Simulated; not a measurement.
All-electron atom: Es LVIII in [Kr] 4d6. All-electron calculation, Dirac Kohn-Sham, LDA (Slater exchange, Perdew-Zunger correlation), spin-unpolarised, spherical densities, point nucleus; open shells are shared between the two j in proportion to 2j + 1. Program: a radial shooting solver on a logarithmic mesh with Libxc functionals.

Spin-orbit splittings of the eigenvalues, e(l+1/2) - e(l-1/2), with zeta = 2 splitting/(2l+1) and mean radii in bohr:

shell  occ.  splitting (eV)  zeta (eV)  <r> j=l-1/2  <r> j=l+1/2
2p        6            5556       3704      0.04023      0.05146
3p        6            1336      890.5       0.1217       0.1409
3d       10           260.3      104.1       0.1209       0.1264
4p        6           439.0      292.7       0.2594       0.2884
4d        6           85.91      34.37       0.2753       0.2830
4f        0           27.48      7.851       0.2544       0.2578
5p        0           190.4      126.9       0.4550       0.4930
5d        0           38.43      15.37       0.4878       0.4974

Cost: the run behind this took 0.1 s on one thread (processor not recorded).
